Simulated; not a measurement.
The numbers below are computed, except where a source is named.
Lv, 116 electrons, occupied as [Rn] 5f14 6d10 7s2 7p4 (a chosen configuration; the ground configuration is not known).

Code: a radial shooting solver on a logarithmic mesh with Libxc functionals. Model: Dirac Kohn-Sham, LDA (Slater exchange, Perdew-Wang correlation), spin-unpolarised, spherical densities, point nucleus; open shells fill j = l - 1/2 first.

Energy parts (hartree):
total: -52488.6464
kinetic: 81494.2722
electron-nucleus: -151617.8219
Hartree: 18370.4856
exchange-correlation: -735.5823

Orbitals (lengths in bohr, moments of r in powers of bohr; r(max) is where P^2 peaks):
orbital  occ.  eigenvalue (hartree)   <1/r>    r(max)  small-component weight
1s1/2       2             -7843.011   215.5  0.004637                2.31e-01
2s1/2       2             -1624.598   58.45   0.03185                5.75e-02
2p1/2       2             -1573.509   57.84   0.02023                5.76e-02
2p3/2       4             -1079.801   29.99   0.03316                4.18e-02
3s1/2       2             -438.6540   19.95   0.09273                2.01e-02
3p1/2       2             -416.5095   19.70   0.08427                2.01e-02
3p3/2       4             -296.1921   12.28    0.1092                1.54e-02
3d3/2       4             -266.4870   12.18   0.08222                1.53e-02
3d5/2       6             -247.1650   11.21   0.08812                1.44e-02
4s1/2       2             -127.7387   8.347    0.2061                7.92e-03
4p1/2       2             -117.3645   8.174    0.2009                7.80e-03
4p3/2       4             -82.65238   5.664    0.2462                5.98e-03
4d3/2       4             -68.09034   5.500    0.2322                5.75e-03
4d5/2       6             -62.79021   5.150    0.2434                5.40e-03
4f5/2       6             -43.72116   4.943    0.1976                5.04e-03
4f7/2       8             -42.14292   4.814    0.2024                4.90e-03
5s1/2       2             -34.58244   3.838    0.4088                3.07e-03
5p1/2       2             -29.97475   3.699    0.4126                2.94e-03
5p3/2       4             -19.72790   2.730    0.4965                2.20e-03
5d3/2       4             -13.49242   2.533    0.5100                1.95e-03
5d5/2       6             -12.10166   2.387    0.5326                1.81e-03
5f5/2       6              -4.65516   2.044    0.5624                1.38e-03
5f7/2       8              -4.34173   1.990    0.5742                1.33e-03
6s1/2       2              -7.01180   1.729    0.7977                9.75e-04
6p1/2       2              -5.29184   1.607    0.8339                8.69e-04
6p3/2       4              -2.94954   1.197     1.024                5.75e-04
6d3/2       4              -1.02910  0.9579     1.183                3.77e-04
6d5/2       6              -0.82448  0.8885     1.251                3.29e-04
7s1/2       2              -0.76339  0.6689     1.738                1.84e-04
7p1/2       2              -0.36736  0.5487     1.990                1.23e-04
7p3/2       2              -0.13901  0.3660     2.759                5.32e-05

The highest occupied level is 7p3/2 at -3.783 eV. Summed over all electrons, <r^2> = 95.35 bohr^2, which gives a Langevin (diamagnetic) susceptibility term of -75.5 x 10^-6 cm^3/mol. The density falls to 0.001 e/bohr^3 at r = 4.84 bohr.

The calculation behind this took 0.33 s of wall time on one thread of Arm Neoverse N1. The host was shared with other jobs, which can slow a run.
